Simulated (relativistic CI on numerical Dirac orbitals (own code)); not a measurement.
**Og XVIII: computed level list**

Computed by Dirac-Coulomb-Breit CI, KLI orbitals optimised for each configuration, model QED (radiative potential, 1s self-energy scaled to tabulated hydrogen-like ionisation energies up to Z = 110 and extrapolated), unscaled Slater integrals (own radial code, finite nucleus).

CI space (outside the closed core [Xe] 4f14 5d10): 5f¹⁴6s²6p⁶6d, 5f¹⁴6s²6p⁶7s, 5f¹⁴6s²6p⁶6f, 5f¹⁴6s²6p⁵6d², 5f¹⁴6s²6p⁶5g, 5f¹⁴6s²6p⁶7p, 5f¹⁴6s²6p⁶6g, 5f¹⁴6s²6p⁵6d6f, 5f¹⁴6s²6p⁶7d, 5f¹⁴6s6p⁶6d², 5f¹³6s²6p⁶6d5g, 5f¹⁴6s²6p⁶8s, 5f¹⁴6s²6p⁵6d7s, 5f¹³6s²6p⁶6d². Double excitations out of closed p, d and f shells are left out; levels of such configurations are missing from the list, as are those of other unlisted configurations, and high levels can miss mixing partners.

The lowest level is 5f¹⁴6s²6p⁶6d ²D3/2, with 100 % of that term; Hund's rules for 5f¹⁴6s²6p⁶6d give ²D with J = 3/2, in agreement.

```
No.   Configuration  Term     J  E (cm⁻¹)    %  Landé g  Lifetime (s)
  1    5f¹⁴6s²6p⁶6d    ²D   3/2         0  100    0.798              
  2    5f¹⁴6s²6p⁶6d    ²D   5/2     79076  100    1.199      1.89e-04
  3    5f¹⁴6s²6p⁶7s    ²S   1/2    354333  100    2.001      1.57e-06
  4    5f¹⁴6s²6p⁶7p   ²P°   1/2    519069   78    0.574      1.80e-11
  5      6p⁵6d²(3F)   ⁴D°   3/2    527798   43    0.988      1.71e-09
  6      6p⁵6d²(3F)   ⁴D°   1/2    531927   71    0.213      3.65e-11
  7      6p⁵6d²(3F)   ⁴F°   5/2    540655   36    1.027      5.29e-10
  8      6p⁵6d²(3F)   ²G°   7/2    548137   33    1.026      5.66e-09
  9      6p⁵6d²(1S)   ²P°   3/2    573096   28    1.358      5.13e-09
 10      6p⁵6d²(3F)   ⁴D°   5/2    597770   46    1.295      2.12e-07
 11      6p⁵6d²(3P)   ⁴D°   7/2    610996   39    1.272      9.97e-10
 12      6p⁵6d²(3F)   ⁴G°   9/2    611194   69    1.180      2.07e-04
 13      6p⁵6d²(3F)   ⁴D°   3/2    617717   42    1.085      1.95e-10
 14      6p⁵6d²(3P)   ⁴P°   5/2    619338   38    1.207      5.39e-10
 15      6p⁵6d²(1G)   ²H°  11/2    625877   63    1.158      2.04e-02
 16      6p⁵6d²(3F)   ²G°   7/2    627822   46    1.061      4.87e-09
 17      6p⁵6d²(3P)   ²S°   1/2    634689   32    1.615      3.39e-08
 18    5f¹⁴6s²6p⁶5g    ²G   7/2    638103  100    0.887      3.97e-07
 19      6p⁵6d²(1G)   ²F°   7/2    642666   34    1.163      2.66e-08
 20      6p⁵6d²(3P)   ²D°   5/2    643670   38    1.185      2.32e-10
 21    5f¹⁴6s²6p⁶5g    ²G   9/2    643932  100    1.110      4.55e-07
 22      6p⁵6d²(3P)   ²D°   3/2    648564   33    1.406      4.45e-09
 23      6p⁵6d²(1G)   ²G°   9/2    652751   61    1.122      1.13e-03
 24      6p⁵6d²(1G)   ²F°   5/2    655786   46    0.922      3.88e-11
 25      6p⁵6d²(3F)   ²D°   3/2    685213   48    0.869      3.21e-12
 26    5f¹⁴6s²6p⁶6f   ²F°   7/2    690210   39    1.199      6.11e-10
 27      6p⁵6d²(3F)   ⁴G°  11/2    691745   63    1.204      1.10e-04
 28      6p⁵6d²(1D)   ²D°   5/2    697885   54    1.213      2.06e-09
 29      6p⁵6d²(1D)   ²P°   1/2    705069   75    0.741      2.81e-12
 30      6p⁵6d²(1G)   ²G°   9/2    707705   48    1.181      7.64e-05
 31      6p⁵6d²(3P)   ²P°   1/2    721413   56    1.093      1.25e-11
 32      6p⁵6d²(1D)   ²F°   7/2    725495   39    1.208      5.77e-11
 33    5f¹⁴6s²6p⁶6f   ²F°   5/2    744634   57    0.878      1.62e-12
 34      6p⁵6d²(1S)   ²P°   3/2    752729   60    1.278      4.38e-10
 35    5f¹⁴6s²6p⁶7p   ²P°   3/2    767599   53    1.325      1.96e-11
 36    5f¹⁴6s²6p⁶6f   ²F°   7/2    768505   32    1.125      2.63e-12
 37      6p⁵6d²(3F)   ²D°   5/2    779756   57    1.163      2.24e-12
 38    5f¹⁴6s²6p⁶7p   ²P°   3/2    783421   45    1.324      2.01e-12
 39  5f¹⁴6s²6p⁵6d7s   ⁴P°   1/2    873647   90    2.435      3.59e-11
 40  5f¹⁴6s²6p⁵6d7s   ⁴P°   3/2    890527   63    1.510      4.44e-11
 41  5f¹⁴6s²6p⁵6d7s   ⁴D°   5/2    902391   36    1.183      2.27e-11
 42  5f¹⁴6s²6p⁵6d7s   ⁴F°   7/2    903178   49    1.216      6.92e-08
 43  5f¹⁴6s²6p⁵6d7s   ²P°   1/2    906755   72    0.513      2.70e-12
 44  5f¹⁴6s²6p⁵6d7s   ²D°   3/2    916237   53    0.870      3.44e-12
 45  5f¹⁴6s²6p⁵6d7s   ²F°   5/2    917235   55    1.043      2.83e-12
 46  5f¹⁴6s²6p⁵6d7s   ⁴F°   9/2    963739  100    1.333      1.70e-06
 47  5f¹⁴6s²6p⁵6d7s   ²D°   5/2    978940   52    1.337      9.74e-12
 48  5f¹⁴6s²6p⁵6d7s   ²F°   7/2    987688   76    1.172      5.11e-12
 49  5f¹⁴6s²6p⁵6d7s   ²D°   3/2    989972   49    1.046      5.40e-12
 50  5f¹⁴6s²6p⁵6d7s   ⁴D°   7/2    993670   63    1.323      6.96e-12
 51  5f¹⁴6s²6p⁵6d7s   ²D°   5/2   1010525   58    1.120      4.47e-12
 52    5f¹⁴6s²6p⁶7d    ²D   3/2   1026659  100    0.799      5.88e-12
 53    5f¹⁴6s²6p⁶7d    ²D   5/2   1063366  100    1.200      1.17e-11
 54  5f¹⁴6s²6p⁵6d7s   ²P°   1/2   1068702   69    0.589      1.51e-12
 55  5f¹⁴6s²6p⁵6d7s   ²P°   3/2   1068721   58    1.282      1.23e-12
 56     5f¹³6d²(1D)   ²F°   7/2   1127765   33    1.106      2.07e-08
 57     5f¹³6d²(3F)   ⁴D°   5/2   1131336   31    1.186      1.93e-09
 58     5f¹³6d²(3F)   ⁴P°   3/2   1133389   33    1.448      9.49e-10
 59     5f¹³6d²(3F)   ²I°  11/2   1135215   39    0.999      1.88e-06
 60     5f¹³6d²(1D)   ²G°   9/2   1136442   28    1.027      2.22e-06
 61    5f¹⁴6s²6p⁶8s    ²S   1/2   1158129  100    2.000      7.20e-12
 62     5f¹³6d²(1S)   ²F°   7/2   1169931   29    1.133      5.87e-07
 63     5f¹³6d²(3P)   ⁴F°   9/2   1203910   65    1.257      2.17e-06
 64     5f¹³6d²(3F)   ⁴D°   1/2   1204699   46    1.216      1.23e-10
 65     5f¹³6d²(3F)   ⁴G°   5/2   1206772   26    1.059      1.04e-09
 66     5f¹³6d²(3F)   ⁴D°   7/2   1207252   29    1.067      9.00e-09
 67  5f¹⁴6s²6p⁵6d6f    ⁴G   5/2   1208347   89    0.611              
 68     5f¹³6d²(3F)   ⁴F°   3/2   1208350   29    1.156      1.90e-10
 69     5f¹³6d²(3F)   ⁴I°  13/2   1208557   64    1.114      2.78e-06
 70     5f¹³6d²(1G)   ²P°   1/2   1210933   57    1.088      2.53e-09
```

Energies count from the lowest computed level; ° marks odd parity; lifetimes are radiative, by E1, M1, E2, M2, E3 decay to levels of this space only; some are left blank where a channel outside the calculation adds to the decay or the decay crosses a small, uncertain gap. Percentages are summed over parent terms; the parents shown are those of the largest component, closed shells are left out there.

The mean weight of the leading LS term, summed over parents, in these 70 levels is 56 %, and that of the leading jj configuration (from the same eigenvectors) 90 %, so jj coupling describes them better and the LS labels are nominal.

At this charge energies of transitions that change n are usually good to better than 1 %, and those within a shell (Δn = 0) to a few per cent.

LS names give the leading component of a level, which can be under half, so a name can repeat, a term be missing and a line seem to break the LS rules.

The run behind this took 2.9 s (wall time) on one thread of Arm Neoverse N1. The host was shared with other jobs, which can slow a run.
